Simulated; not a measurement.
All-electron atom: Cd2+ in [Kr] 4d10 (the NIST ground configuration).

Method: scalar-relativistic Kohn-Sham, OLYP, spin-polarised, spherical densities, finite nucleus; Fermi nuclear charge, rms radius 4.6087 fm; computed with a radial shooting solver on a logarithmic mesh with Libxc functionals.

Energy parts (hartree):
total: -5595.81493
kinetic: 5822.63619
electron-nucleus: -13497.72078
Hartree: 2235.51988
exchange-correlation: -156.25023

Orbitals (lengths in bohr, moments of r in powers of bohr; r(max) is where P^2 peaks):
| orbital | occ. | eigenvalue (hartree) | r(max) |
|---|---|---|---|
| 1s | 2 | -975.3498 | 0.01968 |
| 2s | 2 | -145.5167 | 0.1112 |
| 2p | 6 | -130.6688 | 0.08899 |
| 3s | 2 | -27.70126 | 0.3239 |
| 3p | 6 | -22.82870 | 0.3171 |
| 3d | 10 | -15.21032 | 0.2655 |
| 4s | 2 | -4.59301 | 0.7952 |
| 4p | 6 | -3.16303 | 0.8454 |
| 4d | 10 | -1.12139 | 0.9791 |
| 5s | 0 | -0.77988 | 2.177 |
| 5p | 0 | -0.54685 | 2.743 |

The highest occupied level is 4d at -30.515 eV. For comparison, the ionisation energy in NIST's Atomic Spectra Database is 37.47 eV (measured). In exact Kohn-Sham theory the highest level is minus the ionisation energy, but local and semilocal functionals leave it too shallow, through self-interaction and a potential that decays too fast; potentials with the right tail come closer. The electron density at the nucleus is 1.636e+05 e/bohr^3 (large components only). Summed over all electrons, <r^2> = 29.34 bohr^2, which gives a Langevin (diamagnetic) susceptibility term of -23.2 x 10^-6 cm^3/mol. The density falls to 0.001 e/bohr^3 at r = 3.24 bohr.

Run time: the calculation behind this took 0.28 s of wall time on one thread (processor not recorded).
